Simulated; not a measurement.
The gradient vanishes at this geometry of [GeH2(OH)]−.

```xyz
5

Ge    -0.2769     0.0000    -0.5259
O     -0.0675     0.0000     1.5494
H     -0.9975     0.0000     1.8458
H      0.0007     0.0000    -2.3953
H      1.3413     0.0000    -0.4739
```
Charge -1, spin multiplicity 1.

A frequency calculation with PBE/def2-TZVPD, restricted follows. What does it show?

First-order saddle, 828i cm⁻¹. Modes (cm⁻¹): 828i, 284, 439, 577, 680, 899, 998, 1763, 3652. The lowest imaginary mode moves mainly H4. Stepping along it and relaxing lowers the energy by 184.9 kJ/mol: the long Ge1–H4 bond of the planar T shape shortens, and the centre becomes pyramidal, angles summing to 284°, SMILES [OH][GeH2-] (that point against this one: Ge–H 1.64 against 1.62/1.89 Å; Ge–O 1.95 against 2.09 Å; sorted bond angles differing by up to 69°), and the point group is then Cs (minimum). Another start of this set ends 1.41 kJ/mol lower than the final point (pyramidal, angles summing to 284°; that end against this one: another conformation, H–Ge–O–H torsions 45° against 134/135°; Cs).
